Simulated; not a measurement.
Calibrating BHLYP-D4/def2-TZVPP on O-containing molecules

The atomisation enthalpy at 298 K in kJ/mol of 8 O-containing molecules: x at BHLYP-D4/def2-TZVPP, y from tabulated heats of molecules and atoms (CRC Handbook of Chemistry and Physics). Shapes, held fixed at every level: PBE0-D4/def2-TZVP. Flexible molecules stand in one conformer, not always the lowest. Computed values hold a harmonic thermal term (PBE0-D4/def2-TZVP) and the atoms' spin-orbit lowering. Programs: an electronic-structure code.

| molecule | x (kJ/mol) | y (kJ/mol) |
| --- | --- | --- |
| C2H6O2S (dimethyl sulfone) | 3694 | 3890 |
| C3H6O2 (propionic acid) | 4230 | 4413 |
| C3H8O2 (1,2-propanediol) | 4642 | 4823 |
| C4H6O3 (acetic anhydride) | 5242 | 5496 |
| C4H9NO (dimethylacetamide) | 5597 | 5779 |
| C4H9NO (butyramide) | 5645 | ? |
| C4H9NO (isobutyramide) | 5649 | 5834 |
| C5H10O (cyclopentanol) | 6065 | 6256 |

Fit y = c + s·x to the known rows and predict y for C4H9NO (butyramide).


1. Means of the 7 rows: x = 5017.00, y = 5213.0.
2. Σ(Δx)² = 4395076, Σ(Δx·Δy) = 4403670, so the slope is 4403670/4395076 = 1.002.
3. Intercept: 5213.0 − (1.002) × 5017.00 = 186.0. The largest residual of the fit is 58.
4. C4H9NO (butyramide): 186.0 + 1.002 × 5645 = 5842 kJ/mol.

The tabulated heats give 5833 kJ/mol, so the prediction is off by +9 kJ/mol, within the largest residual. The largest residual belongs to C4H6O3, which stands apart and tilts the line. Uncorrected, BHLYP-D4/def2-TZVPP misses it by -188 kJ/mol, and the other rows by 196 on average. The line removes about 100 % of this miss. Left out in turn, the other rows are missed by 22 kJ/mol on average, so much of the error is systematic among these molecules.

Wall time of the runs with 11 to 16 atoms in the input: BHLYP-D4/def2-TZVPP single point (8 runs), 1.9 to 11 s each on 2 to 4 threads, plus one NVIDIA H100 GPU for 5 of the runs; PBE0-D4/def2-TZVP vibrational analysis (8 runs), 82 s to 5.4 min each on 2 to 4 threads, plus one NVIDIA H100 GPU for 5 of the runs. They ran on 2 to 4 threads of various AMD EPYC and Arm Neoverse processors, plus one NVIDIA H100 GPU for 10 of the runs. Each time covers all that its run computed. The hosts and some GPUs were shared, and the program was a development build.
